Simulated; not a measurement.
B3LYP has the VWN-RPA correlation part, as in Gaussian. 

Si29H35-CH3 (charge 0, multiplicity 1)

Method: B3LYP-D3(BJ)/def2-SVP // PBE-D3(BJ)/def2-SVP run with an electronic-structure code.

| Quantity | Value |
|---|---|
| HOMO | -6.91 eV |
| dipole moment | 0.96 D |
| LUMO | -1.74 eV |
| HOMO–LUMO gap | 5.17 eV |
| vertical ionisation energy (Delta-SCF) | 7.91 eV |
| total energy | -8454.8097 Ha |

```xyz
68

C     -3.6378    -3.6441     1.0899
Si    -2.5568    -2.5636    -0.0499
Si    -3.8827    -1.2983    -1.5371
Si    -2.5311     0.1734    -2.7917
Si    -1.2738    -1.2876    -4.1520
Si     0.1870    -2.5375    -2.7848
Si    -1.2836    -3.8900    -1.5298
Si     1.5460    -1.1734    -1.4229
Si     2.9118     0.1898    -2.7790
Si     4.2672     1.6587    -1.5239
Si     2.9013     2.9090    -0.0611
Si     1.6505     4.2681    -1.5300
Si     0.1887     2.9057    -2.7856
Si     1.6619     1.6564    -4.1416
Si    -1.1741     1.5393    -1.4295
Si    -2.5449     2.8951    -0.0703
Si    -1.3005     4.2593     1.3992
Si     0.1683     2.9027     2.6530
Si    -1.2991     1.6479     4.0103
Si    -2.5385     0.1770     2.6437
Si    -3.9048     1.6405     1.3948
Si    -1.1789    -1.1790     1.2735
Si     0.1775    -2.5318     2.6500
Si     1.6415    -1.2849     4.0173
Si     2.8957     0.1826     2.6597
Si     4.2595    -1.2850     1.4125
Si     2.9024    -2.5370    -0.0572
Si     1.6485    -3.8969     1.4086
Si     1.5367     1.5440     1.2946
Si     0.1849     0.1852    -0.0688
H     -4.2957    -4.3061     0.4911
H     -4.2721    -3.0042     1.7360
H     -2.9980    -4.2744     1.7402
H     -4.5061    -2.2698    -2.5142
H     -5.0074    -0.5841    -0.8367
H     -3.3985     1.0592    -3.6569
H     -2.2435    -2.2613    -4.7801
H     -0.5561    -0.5710    -5.2623
H      1.0771    -3.4048    -3.6456
H     -2.2505    -4.5199    -2.5074
H     -0.5673    -5.0100    -0.8240
H      3.7816    -0.6941    -3.6437
H      5.3798     0.9460    -0.8057
H      4.8927     2.6320    -2.4958
H      3.7634     3.7756     0.8285
H      0.9328     5.3801    -0.8159
H      2.6243     4.8944    -2.5008
H     -0.6955     3.7709    -3.6545
H      0.9515     0.9415    -5.2577
H      2.6355     2.6311    -4.7621
H     -3.4117     3.7585    -0.9585
H     -2.2759     4.8803     2.3718
H     -0.5881     5.3751     0.6859
H      1.0502     3.7715     3.5207
H     -2.2770     2.6186     4.6304
H     -0.5859     0.9367     5.1270
H     -3.4043    -0.7110     3.5099
H     -5.0158     0.9225     0.6792
H     -4.5334     2.6123     2.3662
H     -0.7102    -3.3981     3.5161
H      0.9255    -0.5711     5.1305
H      2.6133    -2.2587     4.6422
H      3.7598     1.0690     3.5275
H      4.8813    -2.2563     2.3888
H      5.3747    -0.5709     0.7000
H      3.7704    -3.4035    -0.9411
H      0.9363    -5.0126     0.6946
H      2.6200    -4.5191     2.3844
```
Charge 0, spin multiplicity 1.
